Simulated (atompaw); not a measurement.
# Pseudopotential generation for S: PAW (atompaw), PBEsol, scalar-relativistic.

```
Element                 : S
Generator               : atompaw 4.2.0.5
Type                    : PAW
Functional              : PBEsol
Relativity              : scalar-relativistic
Frozen core             : [Ne]
Valence charge          : 6
Reference configuration : 3s1.5 3p4.5
Partial waves           : 3s (bound): rc 1.30 bohr; 3s channel at -0.3 Ry: rc 1.30 bohr; 3p (bound): rc 1.30 bohr; 3p channel at 4.85 Ry: rc 1.30 bohr
Local potential         : bessel scheme, radius 1.05 bohr
Core correction         : smooth core density matched at 0.95 bohr
Augmentation charge     : sinc compensation charge, radius 1.20 bohr; PAW radius 1.30 bohr; waves and projectors: custom rrkj vanderbiltortho
```

All-electron outer shells of the reference configuration (PBEsol, scalar-relativistic, ld1.x):

```csv
shell,level (eV),outermost node (bohr),outermost maximum (bohr)
2s,-211.97,0.13,0.39
2p,-157.04,–,0.33
3s,-17.54,0.60,1.40
3p,-7.26,0.58,1.59
```

Q: Does the generator finish with these settings?

A: Yes, a potential is produced.

Q: Estimate the cutoffs (Ry, on a coarse ladder) from which the occupation-weighted sum of valence levels, in a spherical-Bessel basis at the reference potential, stays within 10 and 1 mRy of its value at 400 Ry.

A: 21 Ry and 45 Ry.

Q: What does a ghost test show?

A: No extra level below or beside the all-electron valence levels (s, p, d, f tested).

Q: Is the overlap operator S = 1 + Σ q|β⟩⟨β| positive definite (Bessel basis up to 400 Ry)?

A: Yes: its lowest eigenvalue is 0.51 (s channel).

Q: Which valence shell sets the plane-wave cutoff?

A: 3s: its level needs 25 Ry to come within 1 mRy, against 15 Ry for 3p.

Run time: the atompaw run behind this needed 1.3 s on one thread (processor not recorded).
